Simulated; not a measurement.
Pulling on the Se3–H4 bond in BeH2Se (SMILES [BeH][SeH]) (multiplicity 1 held, fragments rigid). Energies count from the point at 1.475 Å.
Geometry at that point (charge 0, multiplicity 1):
```xyz
4

Be    -0.6897    -0.7607    -1.4180
H     -1.2093    -1.3411    -2.4906
Se     0.0918     0.1603     0.2240
H      0.8465    -1.0648     0.5466
```

R- and RO- levels are restricted; in cc, def2 and unpolarised 6-31G sets they are followed outwards from rest. Active spaces are followed from a long bond inwards. Levels need not reach the same state.

Frozen-core correlation. Filled d and f shells under p-block atoms count as core.

The values were computed with Gaussian orbitals. Each number belongs to the level named beside it.

R-PBE/cc-pVTZ gives 4.977 eV for the energy at R = 4.719 Å.

Question: Where do these levels fall relative to PBE: R-r2SCAN/cc-pVTZ, R-B3LYP/cc-pVTZ, R-wB97X-V/cc-pVTZ, R-MP2/cc-pVTZ, R-CCSD(T)/cc-pVTZ, SC-NEVPT2 on CASSCF(4,3)/cc-pVTZ, FIC-MRCISD+Q on CASSCF(4,3)/cc-pVTZ.

Answer: R-r2SCAN/cc-pVTZ 0.396; R-B3LYP/cc-pVTZ 0.434; R-wB97X-V/cc-pVTZ 1.872; R-MP2/cc-pVTZ -0.505; R-CCSD(T)/cc-pVTZ -1.781; SC-NEVPT2 on CASSCF(4,3)/cc-pVTZ -1.558; FIC-MRCISD+Q on CASSCF(4,3)/cc-pVTZ -1.416 eV. 3 of 7 lie above PBE; the widest gap is to R-wB97X-V/cc-pVTZ. With the bond stretched this far, restricted CCSD(T) breaks down: its drop below both multireference levels is a failure of the method, not the bond's true energy.

Doubts at one or more of the structures used: a restricted determinant that unrestricted orbitals would lower (R-PBE/cc-pVTZ, R-r2SCAN/cc-pVTZ, R-B3LYP/cc-pVTZ, R-wB97X-V/cc-pVTZ, R-MP2/cc-pVTZ, R-CCSD(T)/cc-pVTZ); other coupled-cluster roots lie near (R-CCSD(T)/cc-pVTZ); active orbitals that take no part (SC-NEVPT2 on CASSCF(4,3)/cc-pVTZ, FIC-MRCISD+Q on CASSCF(4,3)/cc-pVTZ).
